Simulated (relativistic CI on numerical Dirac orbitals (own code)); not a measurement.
Calculated levels, No XXXI

Method of calculation: Dirac-Coulomb-Breit CI, KLI orbitals optimised for each configuration, a model potential for QED, unscaled Slater integrals (own radial code, finite nucleus).

Configuration list (outside the closed core [Kr] 4d10 4f14): 5s2.5p6.5d4, 5s2.5p6.5d3.5f, 5s2.5p5.5d5, 5s2.5p6.5d3.6s, 5s2.5p6.5d3.5g, 5s.5p6.5d5, 5s2.5p6.5d3.6p, 5s2.5p6.5d2.5f.6s, 5s.5p6.5d4.5f, 5s2.5p6.5d2.6s.6p, 5s2.5p6.5d3.6d, 5s2.5p6.5d2.6s2, 5s2.5p6.5d.5f.6s2, 5s2.5p6.5d.5g.6s2, 5s2.5p6.5d.6s2.6p, 5p6.5d6, 5p5.5d7. Double excitations out of closed p, d and f shells are left out; levels of such configurations are missing from the list, as are those of other unlisted configurations, and high levels can miss mixing partners.

The lowest level is 5s2.5p6.5d4 3P_0, with 60 % of that term; Hund's rules for 5s2.5p6.5d4 give 5D with J = 0, of which the calculation keeps J, while another term leads.

```
No.  Configuration  Term  J  E (cm⁻¹)   %  Next component (%)  Lifetime (s)
  1    5s2.5p6.5d4    3P  0         0  60               26 5D              
  2    5s2.5p6.5d4    5D  1    151774  57               43 3P      1.17e-05
  3    5s2.5p6.5d4    3F  4    182515  28               24 1G              
  4    5s2.5p6.5d4    5D  2    187230  32               18 3D      1.10e-03
  5    5s2.5p6.5d4    3F  3    194855  30               20 3G      5.02e-02
  6    5s2.5p6.5d4    5D  0    324419  67               23 1S      4.80e-06
  7    5s2.5p6.5d4    5D  2    325529  54               14 1D      6.71e-06
  8    5s2.5p6.5d4    3H  4    333521  40               35 5D      1.15e-05
  9    5s2.5p6.5d4    5D  3    336017  49               31 3G      1.16e-05
 10    5s2.5p6.5d4    3H  5    347687  66               33 3G      2.29e-05
 11    5s2.5p6.5d4    3D  1    355924  43               40 3P      1.18e-05
 12    5s2.5p6.5d4    1I  6    356643  54               46 3H      1.77e-02
 13    5s2.5p6.5d4    3F  3    364147  45               22 3D      1.73e-05
 14    5s2.5p6.5d4    3G  4    367501  53               40 1G      5.48e-05
 15    5s2.5p6.5d4    3F  2    369656  33               29 3P      3.69e-05
 16    5s2.5p6.5d4    3F  2    398986  52               29 3P      9.18e-06
 17    5s2.5p6.5d4    3F  4    410346  65               28 1G      3.28e-05
 18    5s2.5p6.5d4    1D  2    438085  45               28 3P      1.20e-04
 19    5s2.5p6.5d4    3P  0    474939  53               46 1S      2.43e-05
 20    5s2.5p6.5d4    5D  4    507285  39               24 3H      5.37e-06
 21    5s2.5p6.5d4    3F  3    509260  41               32 5D      4.79e-06
 22    5s2.5p6.5d4    3D  1    520386  48               29 3P      3.86e-06
 23    5s2.5p6.5d4    3G  5    525890  66               33 3H      9.64e-06
 24    5s2.5p6.5d4    3H  6    528947  54               46 1I      1.14e-05
 25    5s2.5p6.5d4    3F  2    542515  46               37 3P      6.02e-06
 26    5s2.5p6.5d4    3D  3    547743  36               31 1F      8.07e-06
 27    5s2.5p6.5d4    1S  0    564145  73               21 3P      1.03e-05
 28    5s2.5p6.5d4    3P  1    579456  88                9 3D      6.70e-06
 29    5s2.5p6.5d4    3F  3    580774  64               32 1F      9.44e-06
 30    5s2.5p6.5d4    1G  4    584272  64               24 3F      8.31e-06
 31    5s2.5p6.5d4    1D  2    590914  59               27 3P      9.15e-06
 32    5s2.5p6.5d4    3F  4    704156  46               21 1G      3.74e-06
 33    5s2.5p6.5d4    1D  2    725498  32               25 3D      3.64e-06
 34    5s2.5p6.5d4    3P  0    782929  54               43 1S      2.95e-06
 35    5p5.5d5(4P)   5D°  4   1214550  31              25 3F°      1.42e-10
 36    5p5.5d5(2D)   3P°  2   1232959  24              17 3D°      1.29e-10
 37    5p5.5d5(2D)   3D°  3   1260700  29              21 5P°      1.42e-10
 38    5p5.5d5(2F)   3D°  1   1298065  32              13 5F°      4.54e-12
 39    5p5.5d5(6S)   7P°  4   1354960  39              15 3G°      1.36e-10
 40    5s2.5p5.5d5   5P°  3   1376424  22              19 3F°      9.53e-11
 41    5p5.5d5(4D)   5F°  5   1380177  35              30 5G°      1.18e-10
 42    5p5.5d5(4D)   5P°  2   1382949  20              20 3F°      3.91e-11
 43    5p5.5d5(4G)   5G°  6   1384995  36              35 3H°      1.75e-10
 44    5p5.5d5(4D)   5P°  1   1388296  37              28 3P°      1.46e-10
 45    5p5.5d5(4P)   5D°  3   1390896  28              20 5F°      4.74e-11
```

Energies count from the lowest computed level; ° marks odd parity; lifetimes are radiative, by E1, M1, E2, M2, E3 decay to levels of this space only; some are left blank where a channel outside the calculation adds to the decay or the decay crosses a small, uncertain gap. Percentages are summed over parent terms; the parents shown are those of the largest component, closed shells are left out there.

The mean weight of the leading LS term, summed over parents, in these 45 levels is 46 %, and that of the leading jj configuration (from the same eigenvectors) 96 %, so jj coupling describes them better and the LS labels are nominal.

At this charge energies of transitions that change n are usually good to better than 1 %, and those within a shell (Δn = 0) to a few per cent. Terms inside the open d or f shell come out 10 to 20 % too wide with unscaled integrals.

LS names give the leading component of a level, which can be under half, so a name can repeat, a term be missing and a line seem to break the LS rules.

Run time: the calculation behind this took 3.7 s (wall time) on one thread of Arm Neoverse N1. The host was shared with other jobs.
